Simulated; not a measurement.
Th4+, configuration [Rn]. Calculated with a radial shooting solver on a logarithmic mesh with Libxc functionals: scalar-relativistic Kohn-Sham, LDA (Slater exchange, Perdew-Wang correlation), spin-polarised, spherical densities, finite nucleus; Fermi nuclear charge, rms radius 5.7848 fm.

Radial electron density D(r) = 4 pi r^2 rho(r):

| r (bohr) | D(r) (e/bohr) |
|---|---|
| 0.001806 | 41.39 |
| 0.002409 | 57.25 |
| 0.003239 | 76.88 |
| 0.004319 | 97.46 |
| 0.005807 | 116.4 |
| 0.007808 | 127.7 |
| 0.01041 | 127.6 |
| 0.014 | 118.7 |
| 0.01882 | 114.0 |
| 0.02511 | 128.9 |
| 0.03376 | 160.7 |
| 0.04538 | 175.3 |
| 0.06053 | 153.8 |
| 0.08138 | 139.6 |
| 0.1085 | 163.2 |
| 0.1459 | 153.7 |
| 0.1962 | 105.4 |
| 0.2617 | 112.2 |
| 0.3518 | 109.3 |
| 0.473 | 58.52 |
| 0.6309 | 38.13 |
| 0.8482 | 28.71 |
| 1.14 | 14.81 |
| 1.521 | 8.945 |
| 2.045 | 4.572 |
| 2.727 | 1.131 |
| 3.667 | 0.09323 |
| 4.93 | 0.001936 |

D(r) has 4 maxima, at r = 0.00895, 0.0436, 0.121, 0.302 bohr, and minima at 0.0179, 0.0769, 0.216 bohr, inside which lie 1.85, 10.83, 30.08 electrons.

The calculation behind this took 0.3 s on one thread (processor not recorded).
